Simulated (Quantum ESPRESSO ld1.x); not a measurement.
Problem. Valence configurations of the neptunium ion Np+ (all share [Rn]). All-electron calculation, Dirac Kohn-Sham, PW91, spin-unpolarised, spherical densities, point nucleus; open shells are shared between the two j in proportion to 2j + 1. Program: ld1.x of Quantum ESPRESSO 7.5. Order these by energy: 5f3 6d1 7s2; 5f2 6d1.5 7s0.5 7p2; 5f2 6d0.5 7s1.5 7p2; 5f5 7s1; 5f4 6d1 7s1; 6d3.5 7s0.5 7p2; 5f4 7s1 7p1; 5f2 6d1 7s1 7p2; 5f4 7s2; 5f3 7s2 7p1.

Solution. From the lowest, in eV above it: 5f4 7s2 0.000; 5f5 7s1 0.087; 5f4 6d1 7s1 1.436; 5f3 6d1 7s2 3.980; 5f4 7s1 7p1 4.269; 5f3 7s2 7p1 8.136; 5f2 6d1.5 7s0.5 7p2 20.478; 5f2 6d1 7s1 7p2 20.743; 5f2 6d0.5 7s1.5 7p2 21.098; 6d3.5 7s0.5 7p2 43.276. NIST lists [Rn] 5f4 6d1 7s1 as the ground configuration; this level of theory puts 5f4 7s2 lower, by 1.436 eV. The energies are those of spherical spin-averaged densities, not of single terms.

Timing: 10 timed runs behind this needed 0.77 to 1 s of wall time each (median 0.92 s), on one thread (processor not recorded).
